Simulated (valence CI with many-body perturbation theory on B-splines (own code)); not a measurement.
Values are calculated unless marked as measured or tabulated.
# Sensitivity of CI+MBPT for No XCVIII

Method: valence CI with perturbative core correlation (CI+MBPT): three valence electrons over a frozen Dirac-Fock core [He], radial functions for each j: 6 s, 6 p, 5 d, 3 f, 1 g, with the one-electron correlation potential Σ1 (screened to all orders), the two-electron term Σ2, the three-electron term Σ3, Breit, model QED; selected single and double excitations, second order for the rest, scaled by the run's own slope (own B-spline code, finite nucleus).

The last digits are not significant, and no measured levels were compared; by estimate large intervals hold to a few tenths of a per cent, small ones and those within an open d or f shell to about a per cent.

The reference run has the lowest level (2s^2 2p1/2) J=1/2 and an ionisation energy of 41189.1 eV. Its largest variational space holds 3108 state functions.

Levels are named by their leading jj configuration (3d3/2^4 stands for four electrons in 3d with j = 3/2), which in mixed levels can hold well under half, so a name can repeat and another be missing. Letters in brackets count levels of one name in rising energy.

| Level | Reference (eV) | Shift (cm⁻¹) |
| --- | --- | --- |
| (2s 2p1/2^2) J=1/2 | 486 | -90330 |
| (2s^2 2p3/2) J=3/2 | 6885 | +651899 |
| (2s 2p1/2 2p3/2) J=3/2 [a] | 7223 | +636795 |
| (2s 2p1/2 2p3/2) J=5/2 | 7264 | +904311 |
| (2s 2p1/2 2p3/2) J=3/2 [b] | 7391 | +748242 |
| (2s 2p1/2 2p3/2) J=1/2 | 7394 | +628336 |
| (2p1/2^2 2p3/2) J=3/2 | 7882 | +610277 |
| (2s 2p3/2^2) J=5/2 | 14131 | +1430800 |
| (2s 2p3/2^2) J=1/2 | 14307 | +1177798 |
| (2s 2p3/2^2) J=3/2 | 14308 | +1315004 |
| (2p1/2 2p3/2^2) J=3/2 | 14682 | +1318939 |
| (2p1/2 2p3/2^2) J=5/2 | 14698 | +1545858 |

The ionisation energy moves by +124.1 eV.

Q: Which of these changes was made?
A. correlating orbitals by l 3 3 3 2 1 → 4 6 3 2 3
B. hole-hole ladder in Σ2 on → off; Breit term on → off; QED terms on → off
C. factor on the speed of light 1 → 1.1
D. size limit of the variational space 10000 → 3000; second order for the rest on → off; QED terms on → off

A: B. hole-hole ladder in Σ2 on → off; Breit term on → off; QED terms on → off.

Timing: 5 timed runs behind this took 2.5 to 4.3 s of wall time each (median 3.9 s), on one thread of Arm Neoverse V2. The hosts were shared, so the times are rough.
